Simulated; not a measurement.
`C#C[SiH2]C=O` + `F[SiH3]` → `O=C[SiH2][SiH2]F` + acetylene  (formal exchange of groups at the Si–C bond)

Calculated with an electronic-structure code (gas phase, PBE0-D4/def2-TZVP geometries, no zero-point term in ΔE). CCSD(T)/CBS is the MP2 limit (def2-TZVPP, def2-QZVPP) plus CCSD(T) − MP2 in def2-TZVPP, frozen cores. This one scheme is used for every species. DFT in def2-TZVPP. One conformer a species, not always the lowest.

```
        level  ΔE (kcal/mol)
      ωB97M-V           10.3
HF/def2-TZVPP           13.1
```

Question: What does CCSD(T)/CBS give? (An estimate is asked.)

Answer: Computed: +10.1 kcal/mol. The listed levels differ from it by 0.2, 3.0 kcal/mol.

Largest T1 diagnostic among the species: 0.015.

The D4 term adds −0.9 kcal/mol with B3LYP and −0.5 kcal/mol with PBE0; it sums over pairs of atoms, weighted by their polarisabilities, and B3LYP, whose exchange is more repulsive, gets the larger term.

B3LYP here is the variant with VWN-RPA as its local correlation; programs differ in this.

CCSD(T)/CBS has its own doubt, a few kJ/mol and more with outer-core shells, so smaller differences from it don't rank the levels.

Wall times of runs on species here (4 to 10 atoms): PBE0-D4/def2-TZVPP single point (4 runs), 0.4 to 4.1 s each; CCSD(T)/def2-TZVPP single point (4 runs), 1.1 s to 2.4 min each. They ran on 2 to 4 threads of Arm Neoverse V1 (where recorded). Some hosts were shared with other jobs. The program was a development build.
